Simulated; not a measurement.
Ga(H)(F)2(AsH3) (AsF2GaH4), SMILES [AsH3].[GaH]([F])[F] (of its parts, which are bonded in the computed structure), neutral, multiplicity 1.

The structure is a stationary point at B3LYP-D3(BJ)/def2-SVP. The structure was generated by enumeration; whether it is a known compound was not checked.

Two levels are set side by side: PBE/def2-SVPD and CAM-B3LYP/def2-SVPD. Energy differences of separate SCF runs at the same geometry. Differences are taken from unrounded values.

```tsv
quantity	CAM-B3LYP
vertical singlet–triplet gap (eV)	6.48
```

Q: What does PBE give, and how far is it from CAM-B3LYP? (The exact figures need the calculation; the answer reports its results.)

A: 
```csv
quantity,PBE,PBE minus CAM-B3LYP
vertical singlet–triplet gap (eV),5.84,-0.64
```
